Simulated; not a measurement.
Ideal-gas functions of AlH₄NSe (`[NH2][AlH][SeH]`) at 298.15 K and 1 bar, from a frequency run at PBE0-D4/def2-TZVP.

Molar mass 123.98 g/mol, point group Cs (symmetry number 1), electronic degeneracy 1, moments of inertia 25.488, 225.491, 250.979 u Å². Harmonic wavenumbers (cm⁻¹, unscaled): 148, 184, 330, 373, 397, 505, 516, 614, 732, 835, 1567, 1955, 2447, 3610, 3701.

Use S(trans) = R[1.5 ln M + 2.5 ln T − 1.1517]; rotational temperatures θ = 24.2544 K / I; S(rot) = R[ln(√π/σ · √(T³/θAθBθC)) + 1.5]; for each mode x = 1.438777 ν̃/T, S = R[x/(eˣ − 1) − ln(1 − e⁻ˣ)] and H = RT x/(eˣ − 1); 1 cm⁻¹ = 0.0119627 kJ/mol; R = 8.31446 J/(mol·K).

Question: By hand: the entropy, in J/(mol·K).

Answer: Translation 169.0. Rotation: θ = 0.9516, 0.1076, 0.0966 K, giving 107.5. Vibration, mode by mode: 11.29, 9.57, 5.27, 4.47, 4.07, 2.70, 2.59, 1.78, 1.13, 0.76, 0.04, 0.01, 0.00, 0.00, 0.00, in all 43.7. Electronic 0.0. Sum 320.2 J/(mol·K).

Question: By hand: H − E and G − E in kJ/mol, counted from the electronic energy.

Answer: Zero-point energy ½ × 17914 × 0.0119627 = 107.1; thermal vibration 7.9; translation, rotation and pV give 4 RT = 9.9. H − E = 124.9 kJ/mol, and G − E = 124.9 − 298.15 × 320.2/1000 = 29.4 kJ/mol.

Vibration gives 14 % of the entropy, 11.3 J/(mol·K) of it from the mode under 150 cm⁻¹: soft modes count most, and the harmonic formula is weakest for them. The sum counts one conformer and one mirror image; others add a mixing term.

Wall-clock times of runs on this molecule (7 atoms): PBE0-D4/def2-TZVP relaxation, 17 s; PBE0-D4/def2-TZVP vibrational analysis, 73 s. They ran on 2 threads of Arm Neoverse V2. The hosts were shared with other jobs. The program was a development build.
